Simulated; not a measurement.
Calculated with an electronic-structure code (gas phase, PBE0-D4/def2-TZVP geometries, no zero-point term in ΔE). CCSD(T)/CBS adds triple-zeta CCSD(T) − MP2 to the extrapolated MP2 energy (def2 sets, frozen cores). This one scheme is used for every species. DFT in def2-TZVPP. B3LYP here is the variant with VWN-RPA as its local correlation; programs differ in this. Each species was taken in one conformer, which may not be the lowest.

Consider the ligand exchange at the Si–C bond: `N=C[SiH2]F` + `BNC` → `BN(C)[SiH2]F` + `C=N`.

```tsv
level	ΔE (kJ/mol)
PBE-D4	-49.9
r2SCAN-D4	-57.2
B3LYP-D4	-59.7
ωB97M-V	-62.3
r2SCAN	-56.2
B3LYP	-54.3
MP2/def2-TZVPP	-69.7
SCS-MP2/def2-QZVPP	-68.4
```

(1) What does CCSD(T)/CBS give? (Estimate.)

Largest T1 diagnostic among the species: 0.012.

## Answers

(1) Computed: -65.0 kJ/mol. The listed levels differ from it by 15.1, 7.8, 5.3, 2.7, 8.8, 10.7, -4.7, -3.4 kJ/mol.

From PBE to PBE0 (25 % exact exchange), in def2-TZVPP and without D4, ΔE moves by −6.5 kJ/mol. The D4 term adds −5.4 kJ/mol with B3LYP and −3.0 kJ/mol with PBE0; it sums over pairs of atoms, weighted by their polarisabilities, and B3LYP, whose exchange is more repulsive, gets the larger term.

CCSD(T)/CBS has its own doubt, a few kJ/mol and more with outer-core shells, so smaller differences from it don't rank the levels.

Wall times of runs on species here (5 to 12 atoms): PBE0-D4/def2-TZVPP single point (4 runs), 0.8 to 3.1 s each; CCSD(T)/def2-TZVPP single point (4 runs), 2.5 s to 2.9 min each. They ran on 2 to 4 threads of Arm Neoverse V1 or Arm Neoverse V2 (where recorded). Some hosts were shared with other jobs. The program was a development build.
